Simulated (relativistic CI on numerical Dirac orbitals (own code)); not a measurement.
## Db⁴¹⁺: q coefficients and field-shift factors

Calculated at this level of theory: Dirac-Coulomb-Breit CI, KLI orbitals optimised for each configuration, derivatives by finite differences, unscaled Slater integrals, QED left out (own radial code, finite nucleus).

Configuration list (outside the closed core [Kr] 4d10 4f14): 5s2 5p2, 5s 5p3, 5s2 5p 5d, 5p4, 5s2 5d2, 5s2 5p 5f, 5s 5p2 5d, 5s2 5f2. Levels of other configurations are missing.

With x = (α/α₀)² − 1 an excitation energy changes as ω = ω₀ + qx; K = 2q/ω₀ is the relative enhancement. Terms are leading LS components, so labels can repeat. The field-shift factor is F = δν/δ⟨r²⟩ for the transition from the lowest level.

Lowest level 5s2 5p2 3P_0.

```
          Level  ω₀ (cm⁻¹)   q (cm⁻¹)     K  F (GHz/fm²)
   5s2 5p2 3P_1    1364944  2.244e+06  3.29        -2730
   5s2 5p2 1D_2    1391918  2.238e+06  3.22        -2720
   5s 5p3 3P°_2    2152862  2.472e+06   2.3       -15300
   5s 5p3 3D°_1    2252783  2.452e+06  2.18       -14900
5s2 5p 5d 3F°_2    2560379  2.313e+06  1.81        -2600
5s2 5p 5d 3D°_1    2677419   2.29e+06  1.71        -2950
   5s2 5p2 3P_2    2778681  4.485e+06  3.23        -5520
   5s2 5p2 1S_0    2838837  4.486e+06  3.16        -5510
5s2 5p 5d 3P°_2    2869349   2.58e+06   1.8        -2780
5s2 5p 5d 3F°_3    2873194  2.578e+06  1.79        -2580
 5s 5p2 5d 3D_1    3344506  2.556e+06  1.53       -15400
 5s 5p2 5d 3D_2    3369126  2.555e+06  1.52       -15400
   5s 5p3 3D°_2    3486939  4.681e+06  2.68       -17900
```

At this charge energies of transitions that change n are usually good to better than 1 %, and those within a shell (Δn = 0) to a few per cent.
